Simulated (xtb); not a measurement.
The aim was a calculation of H2Ge, triplet, geometry from GFN2-xTB (the spin is typed, not shown lowest), atoms displaced at random by about 0.06 Å a coordinate with xtb 6.7.1 with GFN2-xTB.

The xtb input:
```
$ xtb mol.xyz --gfn 2 --chrg 0 --uhf 2 --opt --iterations 3 --json

# file mol.xyz
3

Ge    -0.00242340    -0.01758372     0.01473397
H     -0.08407422    -1.27928867    -0.69561660
H      0.05942182     1.31455660    -0.85152171
```

The log (banner, timings and long lists left out):

```
          :  net charge                          0          :
          :  unpaired electrons                  2          :
          ...................................................

 iter      E             dE          RMSdq      gap      omega  full diag
   1     -2.8158884 -0.281589E+01  0.833E+00    3.78       0.0  T
   2     -2.8221463 -0.625791E-02  0.479E+00    3.67       1.0  T
   3     -2.8222732 -0.126902E-03  0.132E+00    3.61       1.0  T

   *** convergence criteria cannot be satisfied within 3 iterations ***

         #    Occupation            Energy/Eh            Energy/eV
      -------------------------------------------------------------
         1        2.0000           -0.5815753             -15.8255
         2        2.0000           -0.4367009             -11.8832
         3        1.0000           -0.3518223              -9.5736
         4        1.0000           -0.2641279              -7.1873 (HOMO)
         5                         -0.1314408              -3.5767 (LUMO)
         6                         -0.0943021              -2.5661
         7                          0.0075823               0.2063
ERROR STOP

Error termination. Backtrace:
         8                          0.0089332               0.2431
         9                          0.0091269               0.2484
       ...                                ...                  ...
        11                          0.9899084              26.9368
      -------------------------------------------------------------
                  HL-Gap            0.1326871 Eh            3.6106 eV
             Fermi-level           -0.2960230 Eh           -8.0552 eV

 transition dipole moment (au) for excitation:           3           4
     X       Y       Z
  -0.4930   0.0277   0.0074  total (au/Debye):    0.494   1.255
 dE (eV)             :    2.386
 oscillator strength :  0.20160E-01

########################################################################
[ERROR] Program stopped due to fatal error
-3- Single point calculation terminated
-2- xtb_calculator_singlepoint: Electronic structure method terminated
-1- scf: Self consistent charge iterator did not converge
########################################################################

abnormal termination of xtb
```

**Question.** Diagnose this run.

**Answer.** --iterations 3 is too few SCF cycles. The run doesn't converge: `-1- scf: Self consistent charge iterator did not converge`. Mend: leave the default.
```diff
-$ xtb mol.xyz --gfn 2 --chrg 0 --uhf 2 --opt --iterations 3 --json
+$ xtb mol.xyz --gfn 2 --chrg 0 --uhf 2 --opt --json
```
The mended run converges to -2.81346 Eh.
